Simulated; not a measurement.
Program: an electronic-structure code. Geometries: PBE0-D4/def2-TZVP. ΔE: electronic, gas phase. CCSD(T)/CBS is the MP2 limit (def2-TZVPP, def2-QZVPP) plus CCSD(T) − MP2 in def2-TZVPP, frozen cores. Double bonds are as drawn, so ΔE can hold a change between cis and trans. DFT in def2-TZVPP. def2 core potentials past Kr. For Ge, Sn outer-core shells are correlated without core-valence functions, which leaves a few kJ/mol of doubt a bond. Scalar relativity is left out up to krypton. One conformer a species, not always the lowest.

`O[BH][SnH2][F]` + `C/C=[N]\[GeH3]` → `OB/C=[N]/[GeH3]` + `[CH3][SnH2][F]`  (redistribution)

`O[BH][SnH2][F]`:

Cartesian coordinates in Å:
```
O -1.324 -0.886 -0.999
B -1.235 0.273 -0.344
Sn 0.823 0.484 0.585
F 1.274 -1.282 -0.180
H -0.499 -1.404 -0.949
H -2.167 1.019 -0.315
H 2.023 1.516 -0.054
H 1.106 0.280 2.257
```

`C/C=[N]\[GeH3]`:

```xyz
11

C    -0.415    0.047   -1.455
C     0.838   -0.420   -0.784
N     1.137   -0.438    0.440
Ge   -0.018    0.163    1.773
H    -0.179    0.844   -2.167
H    -0.850   -0.773   -2.036
H    -1.162    0.414   -0.750
H     1.598   -0.799   -1.486
H    -1.312   -0.675    1.801
H    -0.379    1.648    1.572
H     0.741   -0.011    3.093
```

`OB/C=[N]/[GeH3]`:

```xyz
11

O    -0.351   -2.871    0.391
B     0.212   -1.875   -0.328
C    -0.105   -0.401    0.127
N     0.397    0.578   -0.510
Ge    0.021    2.323    0.032
H    -0.127   -3.749    0.073
H     0.919   -2.099   -1.269
H    -0.767   -0.257    1.004
H    -0.913    2.311    1.264
H     1.358    2.999    0.368
H    -0.644    3.040   -1.151
```

`[CH3][SnH2][F]`:

Cartesian coordinates in Å:
```
C -0.577 -1.004 -0.130
Sn 0.345 0.892 0.133
F 2.227 0.547 -0.135
H -0.387 -1.362 -1.141
H -0.160 -1.709 0.588
H -1.654 -0.927 0.027
H 0.252 1.516 1.718
H -0.047 2.047 -1.060
```

```
  level  ΔE (eV)
PBE0-D4    -0.10
ωB97X-V    -0.16
```

**Question.** What does CCSD(T)/CBS give? (An estimate is asked.)

**Answer.** The program gave: -0.21 eV. The listed levels differ from it by 0.11, 0.05 eV.

Largest T1 diagnostic among the species: 0.015.

In def2-TZVPP, CCSD(T) changes the Hartree–Fock value by +0.15 eV (the triples alone add +0.02 eV) and MP2 changes it by +0.13 eV. From PBE to PBE0 (25 % exact exchange), in def2-TZVPP and without D4, ΔE moves by −0.05 eV. The D4 term adds +0.04 eV with B3LYP and +0.02 eV with PBE0; it sums over pairs of atoms, weighted by their polarisabilities, and B3LYP, whose exchange is more repulsive, gets the larger term.

B3LYP here is the variant with VWN-RPA as its local correlation; programs differ in this.

CCSD(T)/CBS has its own doubt, a few kJ/mol and more with outer-core shells, so smaller differences from it don't rank the levels.

Wall-clock times of runs on species here (8 to 11 atoms): PBE0-D4/def2-TZVPP single point (4 runs), 2.5 to 3.2 s each on 2 to 4 threads; wB97X-V/def2-TZVPP single point (4 runs), 5.5 to 8.5 s each on 2 to 4 threads; MP2/def2-QZVPP single point (4 runs), 14 to 31 s each on 2 to 4 threads; PBE0-D4/def2-TZVP relaxation (4 runs), 16 s to 2.1 min each on 2 to 4 threads; PBE0-D4/def2-TZVP vibrational analysis (2 runs), 89 s to 1.9 min each on 2 threads; CCSD(T)/def2-TZVPP single point (4 runs), 64 s to 4 min each on 2 to 4 threads. They ran on AMD EPYC 7B13 or Arm Neoverse V1 (where recorded). Some hosts were shared with other jobs. The program was a development build.
